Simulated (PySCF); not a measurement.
B(H)(SH)2 (BH3S2), SMILES SBS. Heavy atoms are numbered as in [BH:1]([SH:3])[SH:5]. Hydrogens are named by the atom that carries them.

Coordinates come from a PBE-D3(BJ)/def2-TZVP optimisation. One conformer was computed; it need not be the lowest.

Level of theory: PySCF with M06-2X/def2-TZVPD.

Mulliken values depend strongly on the basis, most of all with diffuse functions as here. Atomic charges (e), one atom of each kind:

| atom | Mulliken | IAO | meta-Löwdin |
|---|---|---|---|
| B1 (BH) | 0.40 | -0.18 | ___ |
| H on B1 | 0.00 | 0.03 | ___ |
| S3 (SH) | -0.35 | -0.03 | ___ |
| H on S3 | 0.15 | 0.10 | ___ |

Task: Some entries are withheld; supply them. (An estimate is asked for; the answer gives what the named calculation found.)

Result: 
- B1 (BH), meta-Löwdin: -0.17
- H on B1, meta-Löwdin: 0.03
- S3 (SH), meta-Löwdin: -0.04
- H on S3, meta-Löwdin: 0.11
